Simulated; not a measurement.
Results of a calculation; reference values are marked as such.
All-electron atom: Ds I in [Rn] 5f12 6d9 7s1 7p2 (a chosen configuration; the ground configuration is not known).

Code: a radial shooting solver on a logarithmic mesh with Libxc functionals. Model: scalar-relativistic Kohn-Sham, PBEsol, spin-polarised, spherical densities, point nucleus; open shells are filled with parallel spins first (spin-orbit coupling, left out, can overturn this in heavy ions).

Energy parts (eV):
part                       energy
total                 -1218715.31
kinetic                1614102.65
electron-nucleus      -3248923.66
Hartree                 433786.17
exchange-correlation    -17680.46

Orbitals (lengths in bohr, moments of r in powers of bohr):
orbital  occ.  eigenvalue (eV)       <r^4>      <r^2>      <r>   <1/r>
1s up       1        -184198.7   6.835e-08  0.0001480  0.01008   182.7
1s down     1        -184198.6   6.835e-08  0.0001480  0.01008   182.7
2s up       1        -37188.46   8.439e-06   0.002161  0.04237   42.96
2s down     1        -37188.38   8.438e-06   0.002161  0.04237   42.96
2p up       3        -28102.60  0.00001010   0.002234  0.04256   30.60
2p down     3        -28102.52  0.00001010   0.002234  0.04256   30.60
3s up       1        -9923.648   0.0003010    0.01407   0.1106   15.30
3s down     1        -9923.109   0.0003009    0.01407   0.1106   15.30
3p up       3        -7498.589   0.0004425    0.01681   0.1202   11.96
3p down     3        -7497.989   0.0004424    0.01680   0.1202   11.96
3d up       5        -6010.437   0.0003553    0.01432   0.1108   10.80
3d down     5        -6009.928   0.0003553    0.01432   0.1108   10.80
4s up       1        -2816.683    0.005652    0.06299   0.2362   6.673
4s down     1        -2816.272    0.005652    0.06299   0.2362   6.673
4p up       3        -2033.427    0.009145    0.07959   0.2648   5.423
4p down     3        -2033.073    0.009141    0.07958   0.2648   5.423
4d up       5        -1467.027     0.01113    0.08583   0.2734   4.858
4d down     5        -1466.627     0.01112    0.08581   0.2734   4.858
4f up       7        -933.1981     0.01025    0.07800   0.2601   4.503
4f down     7        -932.6322     0.01024    0.07797   0.2600   4.503
5s up       1        -730.5301     0.08270     0.2444   0.4675   3.149
5s down     1        -729.0709     0.08256     0.2441   0.4673   3.151
5p up       3        -471.1773      0.1506     0.3275   0.5404   2.576
5p down     3        -469.4256      0.1504     0.3272   0.5401   2.577
5d up       5        -265.9132      0.2583     0.4206   0.6096   2.201
5d down     5        -264.0553      0.2584     0.4205   0.6095   2.202
6s up       1        -136.3539       1.430      1.011   0.9530   1.437
6s down     1        -134.8339       1.435      1.013   0.9540   1.435
5f up       7         -76.6441      0.6446     0.6222   0.7319   1.771
5f down     5         -74.8145      0.6486     0.6237   0.7326   1.770
6p up       3         -65.9494       3.632      1.583    1.189   1.108
6p down     3         -64.6535       3.617      1.582    1.189   1.107
6d up       5         -14.2445       19.03      3.344    1.702  0.7608
7s up       1         -13.6399       61.62      6.367    2.378  0.5357
6d down     4         -12.7934       18.21      3.277    1.685  0.7676
7s down     0         -11.7404       62.02      6.350    2.372  0.5394
7p up       2          -3.5453       421.6      15.83    3.710  0.3364

The highest occupied level is 7p up at -3.545 eV. The configuration is held as typed, so some empty levels lie below it. Spin moment in Bohr magnetons: 6. Summed over all electrons, <r^2> = 96.34 bohr^2, which gives a Langevin (diamagnetic) susceptibility term of -76.3 x 10^-6 cm^3/mol.

The calculation behind this needed 0.55 s on one thread (processor not recorded).
